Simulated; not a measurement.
Np61+, 32 electrons, occupied as [Ar] 3d10 4s2 4p2. Calculated with a radial shooting solver on a logarithmic mesh with Libxc functionals: Dirac Kohn-Sham, PBE, spin-unpolarised, spherical densities, point nucleus; open shells fill j = l - 1/2 first.

Unscreened Slater integrals over Kohn-Sham orbitals (hartree). Large and small components are both included. Empty in this configuration: 4p3/2.

integral,value
"F0(4p1/2,4p1/2)",3.2423
"F0(4p1/2,4s1/2)",3.2061
"G1(4p1/2,4s1/2)",2.1050
"F0(4p1/2,3d5/2)",4.0312
"G3(4p1/2,3d5/2)",0.41466
"F0(4p1/2,3d3/2)",4.0654
"G1(4p1/2,3d3/2)",0.40667
"F0(4p1/2,4p3/2)",3.0960
"G2(4p1/2,4p3/2)",1.4976
"F0(4s1/2,4s1/2)",3.1748
"F0(4s1/2,3d5/2)",3.9491
"G2(4s1/2,3d5/2)",0.39352
"F0(4s1/2,3d3/2)",3.9796
"G2(4s1/2,3d3/2)",0.38514
"F0(4s1/2,4p3/2)",3.0676
"G1(4s1/2,4p3/2)",2.0039
"F0(3d5/2,3d5/2)",6.7209
"F2(3d5/2,3d5/2)",3.4613
"F4(3d5/2,3d5/2)",2.2358
"F0(3d5/2,3d3/2)",6.8481
"F2(3d5/2,3d3/2)",3.4987
"G2(3d5/2,3d3/2)",3.3904
"G4(3d5/2,3d3/2)",2.1883
"F0(3d5/2,4p3/2)",3.7650
"F2(3d5/2,4p3/2)",1.1146
"G1(3d5/2,4p3/2)",0.35462
"G3(3d5/2,4p3/2)",0.36315
"F0(3d3/2,3d3/2)",6.9860
"F2(3d3/2,3d3/2)",3.5487
"F0(3d3/2,4p3/2)",3.7946
"F2(3d3/2,4p3/2)",1.0884
"G1(3d3/2,4p3/2)",0.35352
"G3(3d3/2,4p3/2)",0.35410
"F0(4p3/2,4p3/2)",2.9757
"F2(4p3/2,4p3/2)",1.5274

Time and hardware: the calculation behind this took 0.13 s of wall time on one thread (processor not recorded).
